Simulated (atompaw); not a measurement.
## How hard is this mendelevium PAW (atompaw) potential?

- Element: mendelevium
- Generator: atompaw 4.2.0.5
- Type: PAW
- Functional: PBE
- Relativity: scalar-relativistic
- Frozen core: [Xe] 4f14 5d10
- Valence charge: 23
- Reference configuration: 5f13 6s2 6p6 6d0 7s0 7p0 (charge +2)
- Partial waves: 6s (bound): rc 1.70 bohr; 7s (bound, empty): rc 1.90 bohr; 6p (bound): rc 2.55 bohr; 7p (bound, empty): rc 3.00 bohr; 6d (bound, empty): rc 3.00 bohr; 6d channel at -0.6 Ry: rc 3.00 bohr; 5f (bound): rc 1.00 bohr; 5f channel at -0.8 Ry: rc 1.00 bohr
- Local potential: bessel scheme, radius 2.80 bohr
- Core correction: smooth core density matched at 2.90 bohr
- Augmentation charge: sinc compensation charge, radius 2.25 bohr; PAW radius 3.00 bohr; waves and projectors: custom rrkj vanderbiltortho

The pseudo-atom Hamiltonian at the reference potential is diagonalised in spherical Bessel functions j_l(qr) that vanish at 20 bohr, with q² up to the cutoff. All-electron valence levels (Ry): 6s -5.6632, 7s -1.1730, 6p -2.9548, 7p -0.7399, 6d -0.9528, 5f -1.4935.

How do the lowest levels (Ry) of each channel move with the cutoff, and are there ghosts?

```csv
cutoff (Ry),s #1,s #2,p #1,p #2,d #1,d #2,f #1,Σ f·Δε (mRy)
8,-5.4926,-1.1008,-2.9048,-0.7398,-0.9269,-0.3589,-0.2956,16211.5
15,-5.6522,-1.1594,-2.9543,-0.7399,-0.9526,-0.3670,-0.3002,15535.3
25,-5.6628,-1.1724,-2.9548,-0.7399,-0.9528,-0.3670,-0.3035,15468.6
35,-5.6630,-1.1729,-2.9548,-0.7399,-0.9528,-0.3670,-0.3084,15404.2
50,-5.6631,-1.1730,-2.9548,-0.7399,-0.9528,-0.3670,-0.3368,15034.6
70,-5.6631,-1.1730,-2.9548,-0.7399,-0.9528,-0.3670,-0.8172,8789.7
100,-5.6631,-1.1730,-2.9548,-0.7399,-0.9528,-0.3670,-1.4215,934.2
140,-5.6631,-1.1730,-2.9548,-0.7399,-0.9528,-0.3670,-1.4907,34.2
180,-5.6631,-1.1730,-2.9548,-0.7399,-0.9528,-0.3670,-1.4916,22.0
260,-5.6631,-1.1730,-2.9548,-0.7399,-0.9528,-0.3670,-1.4931,2.9
400,-5.6631,-1.1730,-2.9548,-0.7399,-0.9528,-0.3670,-1.4933,0.0
```

Result: no extra level below or beside the all-electron valence levels (s, p, d, f tested); 10 mRy is reached at 200 Ry and 1 mRy at over 300 Ry.

Timing: the atompaw run behind this took 11 s of wall time on one thread (processor not recorded).
